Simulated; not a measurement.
Coulomb parameter of the 5f shell of the neptunium ion Np2+ in the model configuration [Rn] 5f4 7p1, as a second difference U = [E(n + 0.5) + E(n - 0.5) - 2 E(n)] / (0.5)^2 with all orbitals relaxed. "Bare": the charge of the atom changes with n. "Screened": the 7p shell takes up the change at fixed total charge, which measures U(5f,5f) + U(7p,7p) - 2 U(5f,7p). All-electron calculation, scalar-relativistic Kohn-Sham, PBE, spin-unpolarised, spherical densities, point nucleus. Program: a radial shooting solver on a logarithmic mesh with Libxc functionals.

case              configuration  E - E(n) (eV)
start              [Rn] 5f4 7p1          0.000
bare +0.5        [Rn] 5f4.5 7p1         -8.664
bare -0.5        [Rn] 5f3.5 7p1         11.837
screened +0.5  [Rn] 5f4.5 7p0.5         -3.860
screened -0.5  [Rn] 5f3.5 7p1.5          5.020

U(bare) = 12.690 eV, U(screened by 7p) = 4.640 eV, against the Slater integral F0(5f,5f) = 18.294 eV with frozen orbitals.

Timing: 5 timed runs behind this took 0.21 to 0.22 s of wall time each (median 0.22 s), on one thread (processor not recorded).
